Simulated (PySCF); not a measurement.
# Ionisation energy of Lr⁸⁵⁺ by level of theory

Lr⁸⁵⁺ [Ar] → Lr⁸⁶⁺ [Ne] 3s2 3p5 [3p1/2^2 3p3/2^3, M_J = 3/2], as a difference of total energies. All numbers are calculated (PySCF 2.14, the two-component X2C-1e Hamiltonian, in an even-tempered Gaussian basis (17 s from 37 bohr⁻², ratio 2.4; 15 p from 48 bohr⁻², ratio 2.4; 4 d from 170 bohr⁻², ratio 2.6; 4 f from 250 bohr⁻², ratio 2.6)). Correlated levels: 1s2 frozen; the 50 highest virtual spinors dropped. "Screened" scales the spin-orbit matrix elements by Boettger's factors to mimic the two-electron term; Breit and QED terms are absent.

```
                    method  ionisation energy (eV)
           GHF (spin-free)                 13187.5
          GMP2 (spin-free)                 13188.8
 GHF (screened spin-orbit)                 12722.9
GMP2 (screened spin-orbit)                 12724.2
```

Breit and QED terms and the two-electron picture change are absent.

The spin-free rows lack the spin-orbit shift.

For comparison: 12710 ± 220 eV (theoretical estimate listed by NIST; NIST Atomic Spectra Database, ionization energies).
